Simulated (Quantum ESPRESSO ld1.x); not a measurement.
The numbers below are computed, except where a source is named.
Ionisation ladder of fermium, from Fm22+ to Fm43+. Each ion is in the ground configuration listed by NIST, and IE = E(next ion) - E(this ion). Code: ld1.x of Quantum ESPRESSO 7.5. Model: Dirac Kohn-Sham, PBEsol, spin-unpolarised, spherical densities, point nucleus; open shells are shared between the two j in proportion to 2j + 1.

species           configuration  E (hartree)  IE, Delta-SCF (eV)  <r> HOMO (bohr)  IE, NIST (eV)    kind  error (eV)
Fm22+            [Xe] 4f14 5d10    -34753.81              623.97            0.692            616  theory        +8.0
Fm23+             [Xe] 4f14 5d9    -34730.88              656.91            0.686            647  theory        +9.9
Fm24+             [Xe] 4f14 5d8    -34706.74              690.24            0.680            680  theory       +10.2
Fm25+             [Xe] 4f14 5d7    -34681.37              723.96            0.674            716  theory        +8.0
Fm26+             [Xe] 4f14 5d6    -34654.77              758.05            0.668            749  theory        +9.1
Fm27+             [Xe] 4f14 5d5    -34626.91              792.51            0.663            782  theory       +10.5
Fm28+             [Xe] 4f14 5d4    -34597.78              827.32            0.657            837  theory        -9.7
Fm29+             [Xe] 4f14 5d3    -34567.38              862.48            0.652            871  theory        -8.5
Fm30+             [Xe] 4f14 5d2    -34535.68              897.96            0.647            909  theory       -11.0
Fm31+             [Xe] 4f14 5d1    -34502.68              933.76            0.642            944  theory       -10.2
Fm32+                 [Xe] 4f14    -34468.37              1151.5            0.601           1110  theory       +41.5
Fm33+    [Kr] 4d10 4f14 5s2 5p5    -34426.05              1190.8            0.597           1150  theory       +40.8
Fm34+    [Kr] 4d10 4f14 5s2 5p4    -34382.29              1230.4            0.594           1190  theory       +40.4
Fm35+    [Kr] 4d10 4f14 5s2 5p3    -34337.07              1270.1            0.590           1230  theory       +40.1
Fm36+    [Kr] 4d10 4f14 5s2 5p2    -34290.40              1310.0            0.586           1370  theory       -60.0
Fm37+    [Kr] 4d10 4f14 5s2 5p1    -34242.25              1350.1            0.583           1420  theory       -69.9
Fm38+        [Kr] 4d10 4f14 5s2    -34192.64              1565.4            0.520           1550  theory       +15.4
Fm39+        [Kr] 4d10 4f14 5s1    -34135.11              1609.2            0.517           1600  theory        +9.2
Fm40+            [Kr] 4d10 4f14    -34075.98              1916.3            0.293           1770  theory      +146.3
Fm41+            [Kr] 4d10 4f13    -34005.55              1991.7            0.290           1850  theory      +141.7
Fm42+            [Kr] 4d10 4f12    -33932.36              2068.2            0.288           1940  theory      +128.2
Fm43+            [Kr] 4d10 4f11    -33856.35              2145.7            0.285           2030  theory      +115.7

Reference values: NIST Atomic Spectra Database (exp. = measured, semi-emp. = semi-empirical, theory = theoretical value adopted there). The ionisation energy per charge of the ion left behind rises most, in proportion, at Fm32+ ([Xe] 4f14), from 29.180 to 34.895 eV. Spin polarisation and multiplet splitting are left out, so open shells lie too high by an amount that depends on their filling. Sharing an open shell by 2j + 1 raises it above the true ground level by a part of the spin-orbit splitting, which enters the differences from NIST.

Beside tabulated values, note that spin-unpolarised runs miss the spin-polarisation part of the exchange energy of open shells.

Run times: 23 timed runs behind this needed 0.66 to 1.1 s of wall time each (median 0.72 s), on one thread (processor not recorded).
